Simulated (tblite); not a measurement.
Species: C4H5F3O2Si.
Numbering: `[O:1]=[CH:2]/[C:3]([SiH3:4])=[CH:5]/[O:6][C:7]([F:8])([F:9])[F:10]` (hydrogens: H11 on C2; H12, H13, H14 on Si4; H15 on C5)

Computed with GFN2-xTB (tblite), gas phase: L-BFGS steps from a force-field or distance-geometry start until the largest atomic force falls under 0.01 eV/Å.

Geometry at step 1:
```
atom  x, y, z in Å
O1     -2.7031    1.5718    0.8462
C2     -1.8382    1.6454    0.0818
C3     -0.8949    0.5437   -0.1105
Si4    -1.1529   -1.0324    0.9064
C5      0.1194    0.5735   -0.9523
O6      0.9408   -0.5700   -1.0365
C7      2.2876   -0.6044   -1.1199
F8      2.6884   -1.8956   -1.1496
F9      2.9531   -0.0182   -0.0845
F10     2.6894   -0.0609   -2.2873
H11    -1.6527    2.5769   -0.5433
H12    -1.2759   -0.6166    2.3061
H13    -0.0417   -1.9688    0.7134
H14    -2.4189   -1.5909    0.4626
H15     0.2952    1.4545   -1.5602
```

Q: Give the atomic forces at this geometry.

A: 
```json
{"atom": "O1", "Fx (eV/Å)": "-3.197", "Fy (eV/Å)": "-0.001", "Fz (eV/Å)": "2.654"}
{"atom": "C2", "Fx (eV/Å)": "2.982", "Fy (eV/Å)": "0.498", "Fz (eV/Å)": "-2.771"}
{"atom": "C3", "Fx (eV/Å)": "0.074", "Fy (eV/Å)": "-0.548", "Fz (eV/Å)": "0.167"}
{"atom": "Si4", "Fx (eV/Å)": "-0.205", "Fy (eV/Å)": "-0.163", "Fz (eV/Å)": "0.529"}
{"atom": "C5", "Fx (eV/Å)": "0.737", "Fy (eV/Å)": "0.206", "Fz (eV/Å)": "-0.074"}
{"atom": "O6", "Fx (eV/Å)": "0.645", "Fy (eV/Å)": "0.114", "Fz (eV/Å)": "0.092"}
{"atom": "C7", "Fx (eV/Å)": "-0.749", "Fy (eV/Å)": "-0.135", "Fz (eV/Å)": "-0.271"}
{"atom": "F8", "Fx (eV/Å)": "-0.387", "Fy (eV/Å)": "0.950", "Fz (eV/Å)": "0.154"}
{"atom": "F9", "Fx (eV/Å)": "-0.597", "Fy (eV/Å)": "-0.257", "Fz (eV/Å)": "-1.033"}
{"atom": "F10", "Fx (eV/Å)": "0.370", "Fy (eV/Å)": "0.121", "Fz (eV/Å)": "0.638"}
{"atom": "H11", "Fx (eV/Å)": "-0.028", "Fy (eV/Å)": "-0.480", "Fz (eV/Å)": "0.240"}
{"atom": "H12", "Fx (eV/Å)": "0.084", "Fy (eV/Å)": "-0.011", "Fz (eV/Å)": "-0.045"}
{"atom": "H13", "Fx (eV/Å)": "-0.194", "Fy (eV/Å)": "0.083", "Fz (eV/Å)": "0.113"}
{"atom": "H14", "Fx (eV/Å)": "-0.129", "Fy (eV/Å)": "-0.105", "Fz (eV/Å)": "-0.115"}
{"atom": "H15", "Fx (eV/Å)": "0.593", "Fy (eV/Å)": "-0.273", "Fz (eV/Å)": "-0.279"}
```

The largest, 4.16 eV/Å, acts on O1 (C2 within 3 % of it); the rms over all components is 0.948 eV/Å. The forces sum to zero within rounding, as they must for an isolated molecule in no field.

Q: Give the force on O1 in Eh/bohr and in nN.

A: 4.155 eV/Å ÷ 51.422 = 0.08080 Eh/bohr, and 4.155 eV/Å × 1.602 = 6.66 nN.

Q: How far is this geometry from the end of the optimisation?

A: 0.474 eV above it, and 0.473 Å rms away after alignment. The bonds farthest from their final lengths, with half the difference of the two atoms' forces along the bond (positive lengthens):

```csv
bond,now (Å),final (Å),force along bond (eV/Å)
O1=C2,1.157,1.204,+4.12
C7–F8,1.352,1.323,-0.47
C2–H11,1.137,1.108,-1.47
O6–C7,1.350,1.325,-0.68
C5–O6,1.410,1.387,+0.01
C7–F9,1.363,1.343,-0.28
```

The angle farthest from its final value is C5–O6–C7, 127.3° against 116.6°.

Of the 6 listed bonds off by 0.010 Å or more, this force points towards the final length in 5.

What follows is the cost of the whole relaxation. Time: 1.9 s wall. Hardware: one thread, Intel Xeon at 2.70 GHz (x86_64), shared host with 64 logical CPUs at a one-minute load of 60.
